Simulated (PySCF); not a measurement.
A homologous series of growing length: n-germane silyl/silyl. Isolated molecules, 0 K electronic values unless said otherwise. One relaxed conformer stands for each flexible species; it need not be the lowest. Strings in code marks are SMILES.

Level of theory: PBE-D3(BJ)/def2-TZVP // r2SCAN-D4/def2-SVP (PySCF 2.14.0). Excitations are Tamm–Dancoff values on a coarser integration grid. The basis has no diffuse functions, so Rydberg states are missing or too high.

```tsv
n	species	T1 excitation (TDA) (eV)
2	`[SiH3][GeH2][GeH2][SiH3]` (Si–Ge–Ge–Si torsion 178°)	5.05
3	`[SiH3][GeH2][GeH2][GeH2][SiH3]` (Si–Ge–Ge–Ge torsion 175°, Ge–Ge–Ge–Si torsion 178°)	4.68
4	`[SiH3][GeH2][GeH2][GeH2][GeH2][SiH3]`	4.42
5	`[SiH3][GeH2][GeH2][GeH2][GeH2][GeH2][SiH3]`	4.22
6	`[SiH3][GeH2][GeH2][GeH2][GeH2][GeH2][GeH2][SiH3]`	4.07
7	`[SiH3][GeH2][GeH2][GeH2][GeH2][GeH2][GeH2][GeH2][SiH3]`	3.95
```

Problem. Fit the T1 excitation (TDA) to a + b/n by least squares and give the limit of the infinite chain.

Solution. a = 3.59 eV and b = 3.04 eV, with a largest residual of 0.08 eV. The limit a is a rough one, since the points bend away from a straight line in 1/n: the middle ones lie above the fit and the longest chains below it, so the fitted limit may well be too high.
